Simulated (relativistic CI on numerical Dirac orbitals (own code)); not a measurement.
**At6+: q coefficients and field-shift factors**

These numbers are calculated, not measured: Dirac-Coulomb-Breit CI, separate exchange-only KLI orbitals for each configuration, derivatives by finite differences, unscaled Slater integrals, QED left out (own radial code, finite nucleus).

Configuration list (outside the closed core [Xe] 4f14): 5d10 6s, 5d10 6p, 5d10 6d, 5d9 6s2, 5d10 6f, 5d10 5f, 5d9 6s 5f, 5d10 7s. Levels of other configurations are missing.

With x = (α/α₀)² − 1 an excitation energy changes as ω = ω₀ + qx; K = 2q/ω₀ is the relative enhancement. Terms are leading LS components, so labels can repeat. The field-shift factor is F = δν/δ⟨r²⟩ for the transition from the lowest level.

Lowest level 5d10 6s 2S_1/2.

| Level | ω₀ (cm⁻¹) | q (cm⁻¹) | K | F (GHz/fm²) |
| --- | --- | --- | --- | --- |
| 5d10 6p 2P°_1/2 | 105449 | 25640 | 0.486 | -224 |
| 5d10 6p 2P°_3/2 | 148239 | 84640 | 1.14 | -243 |
| 5d9 6s2 2D_5/2 | 230004 | -131100 | -1.14 | 287 |
| 5d9 6s2 2D_3/2 | 261620 | -99170 | -0.758 | 286 |
| 5d10 5f 2F°_5/2 | 288885 | 100900 | 0.698 | -242 |
| 5d10 5f 2F°_7/2 | 289301 | 100800 | 0.697 | -242 |
| 5d10 6d 2D_3/2 | 293078 | 87560 | 0.598 | -237 |
| 5d10 6d 2D_5/2 | 298583 | 95250 | 0.638 | -242 |
| 5d10 7s 2S_1/2 | 327066 | 61330 | 0.375 | -160 |
| 5d10 6f 2F°_5/2 | 441907 | 95360 | 0.432 | -241 |
| 5d10 6f 2F°_7/2 | 442555 | 95770 | 0.433 | -241 |
| 5d9 6s 5f 4P°_1/2 | 490851 | -26680 | -0.109 | 40.6 |
| 5d9 6s 5f 4P°_3/2 | 494331 | -25230 | -0.102 | 40.8 |

At this charge configurations can still be misplaced by up to about 7 % of their energy. Levels and lines within the n = 5 or 6 shells can be off by up to 10 % or somewhat more, and those that change n by about 2 %, since core polarisation is missing. Levels that differ in their count of f electrons can be misplaced by several ten thousand cm⁻¹, since the correlation energy of f electrons is missing or only estimated; rates across such gaps can be off by orders of magnitude.
